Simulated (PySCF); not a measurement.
PySCF input file for AlH₆NO₂Si, SMILES N[SiH2][Al]([OH])[OH], PBE/def2-TZVP. Geometry: B3LYP-D3(BJ)/def2-SVP. The structure was generated by enumeration; whether it is a known compound was not checked. One conformer was computed; it need not be the lowest.

```python
import numpy as np
from pyscf import gto, scf, dft, lo
from pyscf.data import radii
from pyscf.prop.polarizability import rks as pol

mol = gto.M(
    atom='''
    Si   -1.29298809   -0.76320960    0.41623751
    N    -2.34615963    0.62084752    0.24738426
    Al    0.92225084    0.05185453   -0.14409188
    O     2.32795766   -0.71336069    0.44233363
    O     0.94115340    1.42330143   -1.16340541
    H    -1.37896980   -1.25317066    1.82726199
    H    -1.65263925   -1.96142314   -0.42520304
    H    -3.34433490    0.52550554    0.41548239
    H    -2.17759883    1.24737174   -0.53475833
    H     3.25524030   -0.50613440    0.30303114
    H     1.68110357    1.93321770   -1.50306062
    ''',
    basis='def2-TZVP',
    charge=0,
    spin=0,
    max_memory=1600,
    verbose=4,
)
mf = dft.RKS(mol, xc='pbe').density_fit(auxbasis='def2-universal-jkfit')
mf.grids.level = 3
mf.conv_tol = 1e-10
mf.max_cycle = 100
mf.kernel()
mf.analyze()

# [left out here: the lines that compute and print the populations, bond orders, multipoles, ESP charges and polarizability]
```

It prints:

```
PySCF version 2.14.0

[INPUT] verbose = 4
[INPUT] num. atoms = 11
[INPUT] num. electrons = 56
[INPUT] charge = 0
[INPUT] spin (= nelec alpha-beta = 2S) = 0
[INPUT] symmetry False subgroup None
[INPUT] Mole.unit = angstrom
[INPUT] Symbol           X                Y                Z      unit          X                Y                Z       unit  Magmom
[INPUT]  1 Si    -1.292988090000  -0.763209600000   0.416237510000 AA   -2.443393372424  -1.442257119639   0.786574896671 Bohr   0.0
[INPUT]  2 N     -2.346159630000   0.620847520000   0.247384260000 AA   -4.433599145211   1.173231777915   0.467488498928 Bohr   0.0
[INPUT]  3 Al     0.922250840000   0.051854530000  -0.144091880000 AA    1.742801505750   0.097990860018  -0.272294189974 Bohr   0.0
[INPUT]  4 O      2.327957660000  -0.713360690000   0.442333630000 AA    4.399202406983  -1.348056332131   0.835889416385 Bohr   0.0
[INPUT]  5 O      0.941153400000   1.423301430000  -1.163405410000 AA    1.778522167203   2.689649895402  -2.198517596737 Bohr   0.0
[INPUT]  6 H     -1.378969800000  -1.253170660000   1.827261990000 AA   -2.605875256046  -2.368149334740   3.453024718928 Bohr   0.0
[INPUT]  7 H     -1.652639250000  -1.961423140000  -0.425203040000 AA   -3.123035565207  -3.706552548984  -0.803517292932 Bohr   0.0
[INPUT]  8 H     -3.344334900000   0.525505540000   0.415482390000 AA   -6.319877029825   0.993061547542   0.785147926680 Bohr   0.0
[INPUT]  9 H     -2.177598830000   1.247371740000  -0.534758330000 AA   -4.115065397873   2.357190964122  -1.010546786530 Bohr   0.0
[INPUT] 10 H      3.255240300000  -0.506134400000   0.303031140000 AA    6.151512636647  -0.956455398221   0.572645861815 Bohr   0.0
[INPUT] 11 H      1.681103570000   1.933217700000  -1.503060620000 AA    3.176825334329   3.653251992162  -2.840372920419 Bohr   0.0

nuclear repulsion = 272.518790430029
number of shells = 83
number of NR pGTOs = 312
number of NR cGTOs = 203
basis = def2-TZVP
ecp = {}


[settings echo left out]
[...]
MO #159 energy= 4.17793310697753   occ= 0
MO #160 energy= 4.22605784098045   occ= 0
MO #161 energy= 4.31391304060129   occ= 0
MO #162 energy= 4.61036777484811   occ= 0
MO #163 energy= 4.63095387008492   occ= 0
MO #164 energy= 4.72973319683572   occ= 0
MO #165 energy= 4.8868886100284    occ= 0
MO #166 energy= 4.92865981083199   occ= 0
MO #167 energy= 5.0017214571779    occ= 0
MO #168 energy= 5.01274668558942   occ= 0
MO #169 energy= 5.01725648031901   occ= 0
MO #170 energy= 5.01963590530593   occ= 0
MO #171 energy= 5.06053654310351   occ= 0
MO #172 energy= 5.06394285347216   occ= 0
MO #173 energy= 5.06590755267159   occ= 0
MO #174 energy= 5.09511403726588   occ= 0
MO #175 energy= 5.20546474145562   occ= 0
MO #176 energy= 5.29627376749686   occ= 0
MO #177 energy= 5.33436536402198   occ= 0
MO #178 energy= 5.34646884991205   occ= 0
MO #179 energy= 5.35845986463091   occ= 0
MO #180 energy= 5.54946080839858   occ= 0
MO #181 energy= 6.04766864108548   occ= 0
MO #182 energy= 6.06545754382941   occ= 0
MO #183 energy= 6.12941844440187   occ= 0
MO #184 energy= 6.20360038021427   occ= 0
MO #185 energy= 6.20872410923646   occ= 0
MO #186 energy= 6.22477205821547   occ= 0
MO #187 energy= 6.35802439981269   occ= 0
MO #188 energy= 6.36714163927659   occ= 0
MO #189 energy= 6.3990385645507    occ= 0
MO #190 energy= 6.43517746352025   occ= 0
MO #191 energy= 6.45955643579337   occ= 0
MO #192 energy= 6.56188785169829   occ= 0
MO #193 energy= 6.62811345782143   occ= 0
MO #194 energy= 6.88691203362422   occ= 0
MO #195 energy= 6.99048520787995   occ= 0
MO #196 energy= 7.75477748974684   occ= 0
MO #197 energy= 9.03561381465234   occ= 0
MO #198 energy= 9.4510520315708    occ= 0
MO #199 energy= 9.60894758026619   occ= 0
MO #200 energy= 10.7990455054229   occ= 0
MO #201 energy= 31.369511113179    occ= 0
MO #202 energy= 43.0365523021649   occ= 0
MO #203 energy= 43.0872914488907   occ= 0
 ** Mulliken pop on meta-lowdin orthogonal AOs  **
 ** Mulliken pop  **
pop of  0 Si 1s           1.99998
pop of  0 Si 2s           1.99957
pop of  0 Si 3s           1.08631
pop of  0 Si 4s           0.00248
pop of  0 Si 5s           0.00032
pop of  0 Si 2px          1.99979
pop of  0 Si 2py          1.99979
pop of  0 Si 2pz          1.99979
pop of  0 Si 3px          0.85978
pop of  0 Si 3py          0.73835
pop of  0 Si 3pz          0.88705
pop of  0 Si 4px          0.00503
pop of  0 Si 4py          0.00715
pop of  0 Si 4pz          0.00753
pop of  0 Si 5px          0.00070
pop of  0 Si 5py          0.00083
pop of  0 Si 5pz          0.00040
pop of  0 Si 6px          0.00009
pop of  0 Si 6py          0.00013
pop of  0 Si 6pz          0.00008
pop of  0 Si 3dxy         0.00542
pop of  0 Si 3dyz         0.01083
pop of  0 Si 3dz^2        0.00614
pop of  0 Si 3dxz         0.00589
pop of  0 Si 3dx2-y2      0.01159
pop of  0 Si 4dxy         0.00158
pop of  0 Si 4dyz         0.00176
pop of  0 Si 4dz^2        0.00154
pop of  0 Si 4dxz         0.00058
pop of  0 Si 4dx2-y2      0.00111
pop of  0 Si 4f-3         0.00060
pop of  0 Si 4f-2         0.00007
pop of  0 Si 4f-1         0.00062
pop of  0 Si 4f+0         0.00066
pop of  0 Si 4f+1         0.00010
pop of  0 Si 4f+2         0.00036
pop of  0 Si 4f+3         0.00057
pop of  1 N 1s            1.99989
pop of  1 N 2s            1.34255
pop of  1 N 3s            0.00243
pop of  1 N 4s            0.00164
pop of  1 N 5s            0.00011
pop of  1 N 2px           1.30179
pop of  1 N 2py           1.46139
pop of  1 N 2pz           1.55321
pop of  1 N 3px           0.00302
pop of  1 N 3py           0.01114
pop of  1 N 3pz           0.01647
pop of  1 N 4px           0.00054
pop of  1 N 4py           0.00115
pop of  1 N 4pz           0.00099
pop of  1 N 3dxy          0.00117
pop of  1 N 3dyz          0.00197
pop of  1 N 3dz^2         0.00193
pop of  1 N 3dxz          0.00042
pop of  1 N 3dx2-y2       0.00087
pop of  1 N 4dxy          0.00019
pop of  1 N 4dyz          0.00021
pop of  1 N 4dz^2         0.00013
pop of  1 N 4dxz          0.00009
pop of  1 N 4dx2-y2       0.00022
pop of  1 N 4f-3          0.00011
pop of  1 N 4f-2          0.00016
pop of  1 N 4f-1          0.00052
pop of  1 N 4f+0          0.00014
pop of  1 N 4f+1          0.00021
pop of  1 N 4f+2          0.00024
pop of  1 N 4f+3          0.00050
pop of  2 Al 1s           1.99997
pop of  2 Al 2s           1.99936
pop of  2 Al 3s           0.79886
pop of  2 Al 4s           0.00475
pop of  2 Al 5s           0.00029
pop of  2 Al 2px          1.99974
pop of  2 Al 2py          1.99972
pop of  2 Al 2pz          1.99970
pop of  2 Al 3px          0.53006
pop of  2 Al 3py          0.36365
pop of  2 Al 3pz          0.33545
pop of  2 Al 4px          0.00891
pop of  2 Al 4py          0.00588
pop of  2 Al 4pz          0.00389
pop of  2 Al 5px          0.00103
pop of  2 Al 5py          0.00038
pop of  2 Al 5pz          0.00026
pop of  2 Al 6px          0.00034
pop of  2 Al 6py          0.00047
pop of  2 Al 6pz          0.00031
pop of  2 Al 3dxy         0.00995
pop of  2 Al 3dyz         0.00547
pop of  2 Al 3dz^2        0.01033
pop of  2 Al 3dxz         0.00760
pop of  2 Al 3dx2-y2      0.00911
pop of  2 Al 4dxy         0.00123
pop of  2 Al 4dyz         0.00104
pop of  2 Al 4dz^2        0.00059
pop of  2 Al 4dxz         0.00098
pop of  2 Al 4dx2-y2      0.00156
pop of  2 Al 4f-3         0.00091
pop of  2 Al 4f-2         0.00112
pop of  2 Al 4f-1         0.00069
pop of  2 Al 4f+0         0.00029
pop of  2 Al 4f+1         0.00050
pop of  2 Al 4f+2         0.00086
pop of  2 Al 4f+3         0.00081
pop of  3 O 1s            1.99993
pop of  3 O 2s            1.62674
pop of  3 O 3s            0.00269
pop of  3 O 4s            0.00073
pop of  3 O 5s            0.00011
pop of  3 O 2px           1.44039
pop of  3 O 2py           1.82540
pop of  3 O 2pz           1.82962
pop of  3 O 3px           0.00348
pop of  3 O 3py           0.00526
pop of  3 O 3pz           0.00539
pop of  3 O 4px           0.00060
pop of  3 O 4py           0.00045
pop of  3 O 4pz           0.00030
pop of  3 O 3dxy          0.00186
pop of  3 O 3dyz          0.00143
pop of  3 O 3dz^2         0.00155
pop of  3 O 3dxz          0.00102
pop of  3 O 3dx2-y2       0.00189
pop of  3 O 4dxy          0.00024
pop of  3 O 4dyz          0.00018
pop of  3 O 4dz^2         0.00016
pop of  3 O 4dxz          0.00016
pop of  3 O 4dx2-y2       0.00016
pop of  3 O 4f-3          0.00029
pop of  3 O 4f-2          0.00002
pop of  3 O 4f-1          0.00003
pop of  3 O 4f+0          0.00012
pop of  3 O 4f+1          0.00023
pop of  3 O 4f+2          0.00014
pop of  3 O 4f+3          0.00032
pop of  4 O 1s            1.99993
pop of  4 O 2s            1.62950
pop of  4 O 3s            0.00297
pop of  4 O 4s            0.00073
pop of  4 O 5s            0.00011
pop of  4 O 2px           1.65274
pop of  4 O 2py           1.68378
pop of  4 O 2pz           1.76162
pop of  4 O 3px           0.00410
pop of  4 O 3py           0.00506
pop of  4 O 3pz           0.00545
pop of  4 O 4px           0.00025
pop of  4 O 4py           0.00067
pop of  4 O 4pz           0.00043
pop of  4 O 3dxy          0.00191
pop of  4 O 3dyz          0.00158
pop of  4 O 3dz^2         0.00099
pop of  4 O 3dxz          0.00131
pop of  4 O 3dx2-y2       0.00179
pop of  4 O 4dxy          0.00010
pop of  4 O 4dyz          0.00032
pop of  4 O 4dz^2         0.00014
pop of  4 O 4dxz          0.00008
pop of  4 O 4dx2-y2       0.00023
pop of  4 O 4f-3          0.00025
pop of  4 O 4f-2          0.00029
pop of  4 O 4f-1          0.00016
pop of  4 O 4f+0          0.00014
pop of  4 O 4f+1          0.00005
pop of  4 O 4f+2          0.00017
pop of  4 O 4f+3          0.00008
pop of  5 H 1s            1.07447
pop of  5 H 2s            0.00294
pop of  5 H 3s            0.00095
pop of  5 H 2px           0.00013
pop of  5 H 2py           0.00033
pop of  5 H 2pz           0.00280
pop of  6 H 1s            1.09936
pop of  6 H 2s            0.00340
pop of  6 H 3s            0.00199
pop of  6 H 2px           0.00047
pop of  6 H 2py           0.00195
pop of  6 H 2pz           0.00112
pop of  7 H 1s            0.75740
pop of  7 H 2s            0.00504
pop of  7 H 3s            0.00389
pop of  7 H 2px           0.00061
pop of  7 H 2py           0.00077
pop of  7 H 2pz           0.00102
pop of  8 H 1s            0.75009
pop of  8 H 2s            0.00502
pop of  8 H 3s            0.00397
pop of  8 H 2px           0.00025
pop of  8 H 2py           0.00102
pop of  8 H 2pz           0.00123
pop of  9 H 1s            0.64196
pop of  9 H 2s            0.00572
pop of  9 H 3s            0.00618
pop of  9 H 2px           0.00055
pop of  9 H 2py           0.00156
pop of  9 H 2pz           0.00155
pop of  10 H 1s           0.64288
pop of  10 H 2s           0.00570
pop of  10 H 3s           0.00617
pop of  10 H 2px          0.00117
pop of  10 H 2py          0.00114
pop of  10 H 2pz          0.00134
 [note: PySCF takes these on meta-Lowdin orbitals]
 ** Mulliken atomic charges  **
charge of    0Si =      0.35544
charge of    1N =     -0.70541
charge of    2Al =      0.89394
charge of    3O =     -0.75087
charge of    4O =     -0.75693
charge of    5H =     -0.08162
charge of    6H =     -0.10829
charge of    7H =      0.23126
charge of    8H =      0.23842
charge of    9H =      0.34248
charge of   10H =      0.34159
Dipole moment(X, Y, Z, Debye):  1.07709,  1.32621, -1.22562
Mulliken charges [ 0.0949 -0.5833  0.542  -0.5106 -0.5159 -0.03   -0.0541  0.2207  0.2389
  0.2991  0.2981] spin [0. 0. 0. 0. 0. 0. 0. 0. 0. 0. 0.]
lowdin charges [ 0.0412 -0.2763 -0.1315 -0.1144 -0.1179 -0.02   -0.0334  0.1513  0.1602
  0.1709  0.17  ] spin [0. 0. 0. 0. 0. 0. 0. 0. 0. 0. 0.]
meta_lowdin charges [ 0.3554 -0.7054  0.8939 -0.7509 -0.7569 -0.0816 -0.1083  0.2313  0.2384
  0.3425  0.3416] spin [0. 0. 0. 0. 0. 0. 0. 0. 0. 0. 0.]
IAO charges [ 0.4324 -0.8274  0.989  -0.796  -0.8028 -0.1076 -0.1375  0.2633  0.2709
  0.3582  0.3574] spin [0. 0. 0. 0. 0. 0. 0. 0. 0. 0. 0.]
bond order Si1-N2: Mayer 1.166, Wiberg (Lowdin) 1.552
bond order Si1-Al3: Mayer 0.930, Wiberg (Lowdin) 1.034
bond order N2-Al3: Mayer 0.018, Wiberg (Lowdin) 0.112
bond order Al3-O4: Mayer 1.230, Wiberg (Lowdin) 1.729
bond order Al3-O5: Mayer 1.214, Wiberg (Lowdin) 1.715
bond order Si1-H6: Mayer 0.924, Wiberg (Lowdin) 0.914
bond order Si1-H7: Mayer 0.887, Wiberg (Lowdin) 0.913
bond order N2-H8: Mayer 0.915, Wiberg (Lowdin) 0.957
bond order N2-H9: Mayer 0.914, Wiberg (Lowdin) 0.950
bond order Al3-H10: Mayer 0.030, Wiberg (Lowdin) 0.109
bond order O4-H10: Mayer 0.888, Wiberg (Lowdin) 1.027
bond order Al3-H11: Mayer 0.029, Wiberg (Lowdin) 0.108
bond order O5-H11: Mayer 0.888, Wiberg (Lowdin) 1.028
dipole / D [ 1.0771  1.3262 -1.2256] traceless quadrupole (Buckingham) / D A [[13.3959  3.7191 -3.013 ]
 [ 3.7191 -7.2093 -0.436 ]
 [-3.013  -0.436  -6.1866]]
ESP charges [ 0.3329 -0.9284  0.801  -0.8155 -0.7601 -0.0741 -0.1332  0.3859  0.3531
  0.4338  0.4045]
Isotropic polarizability 71.1364514215
Polarizability anisotropy 18.3322943189
 [note: in bohr^3; PySCF takes this from the diagonal elements only, so it depends on the axes. The off-diagonal elements here (xy 2.60, xz -3.44, yz -4.92) make the rotationally invariant anisotropy larger]
```

The calculation finished and met its thresholds.

Cost: around 90 core-seconds (rough).
